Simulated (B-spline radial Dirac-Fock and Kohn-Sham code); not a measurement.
These are calculated numbers from an atomic code on a B-spline grid; the model is relaxed Dirac-Fock hole states (ΔSCF) with Breit and QED corrections and a finite nucleus. No correlation.

Q: Identify the element and charge state from the binding energies below (tabulated ground configuration; the least bound level is included).

```tsv
level	binding energy (eV)
1s	24428.3
2p1/2	4336.2
2p3/2	4191.5
3s	1612.6
3p1/2	1508.8
3p3/2	1476.8
3d	1340.2
```

A: Rh²⁶⁺: Z = 45 with 19 electrons, [Ar] 3d1. The hydrogen-like estimate √(E/Ry) = 42.4 for the K level lies 2.6 below Z (screening lowers it, relativity raises it); the outermost level, at 1340.2 eV, fixes the charge.

Q: Identify the element and charge state from the binding energies below (tabulated ground configuration; the least bound level is included).

| level | binding energy (eV) |
| --- | --- |
| 3s | 7775.3 |
| 3p3/2 | 6621.2 |
| 3d3/2 | 6085.7 |
| 3d5/2 | 5920.9 |
| 4p1/2 | 3426.0 |
| 4p3/2 | 3164.0 |
| 4d | 2905.1 |

A: Th⁵¹⁺: Z = 90 with 39 electrons, [Kr] 4d3.

Q: Identify the element and charge state from the binding energies below (tabulated ground configuration; the least bound level is included).

```
level  binding energy (eV)
   1s             150205.5
   2s              30236.6
3p1/2               8232.2
3d5/2               5736.6
4p1/2               2854.5
4f7/2               1578.6
   5d                994.3
```

A: No³²⁺: Z = 102 with 70 electrons, [Xe] 4f14 5d2. The hydrogen-like estimate √(E/Ry) = 105.1 for the K level lies 3.1 above Z (screening lowers it, relativity raises it); the outermost level, at 994.3 eV, fixes the charge.
